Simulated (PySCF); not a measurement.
A calculated (UHF, PySCF 2.14, cc-pVDZ-X2C, scalar relativity by spin-free X2C-1e) atom or ion has these occupied shells.

| shell | electrons | orbital energy (eV) | rms radius, mean of both spins (bohr) |
| --- | --- | --- | --- |
| 1s α | 1 | -119329.1 | 0.0150 |
| 1s β | 1 | -119329.1 | 0.0150 |
| 2s α | 1 | -22581.5 | 0.0608 |
| 2s β | 1 | -22581.4 | 0.0608 |
| 2p α | 3 | -18865.4 | 0.0576 |
| 2p β | 3 | -18865.3 | 0.0576 |
| 3s α | 1 | -5810.5 | 0.155 |
| 3s β | 1 | -5809.7 | 0.155 |
| 3p α | 3 | -4763.8 | 0.160 |
| 3p β | 3 | -4762.9 | 0.160 |
| 3d α | 5 | -3793.9 | 0.148 |
| 3d β | 5 | -3792.9 | 0.148 |
| 4s α | 1 | -1538.3 | 0.334 |
| 4s β | 1 | -1537.7 | 0.334 |
| 4p α | 3 | -1189.4 | 0.359 |
| 4p β | 3 | -1188.9 | 0.359 |
| 4d α | 5 | -817.85 | 0.376 |
| 4d β | 5 | -817.28 | 0.376 |
| 4f α | 7 | -433.99 | 0.375 |
| 4f β | 7 | -432.63 | 0.375 |
| 5s α | 1 | -361.00 | 0.696 |
| 5s β | 1 | -357.82 | 0.696 |
| 5p α | 3 | -250.04 | 0.780 |
| 5p β | 3 | -245.61 | 0.780 |
| 5d α | 5 | -124.56 | 0.926 |
| 5d β | 5 | -117.35 | 0.926 |
| 6s α | 1 | -64.818 | 1.57 |
| 6s β | 1 | -60.135 | 1.57 |
| 6p α | 3 | -35.157 | 1.92 |
| 6p β | 3 | -31.520 | 1.92 |
| 5f α | 5 | -14.005 | 1.58 |
| 7s α | 1 | -10.640 | 4.29 |

Name the element and its charge.

Np⁺ (neptunium, charge +1), in [Rn] 5f5 7s1, one real determinant (an excited configuration).
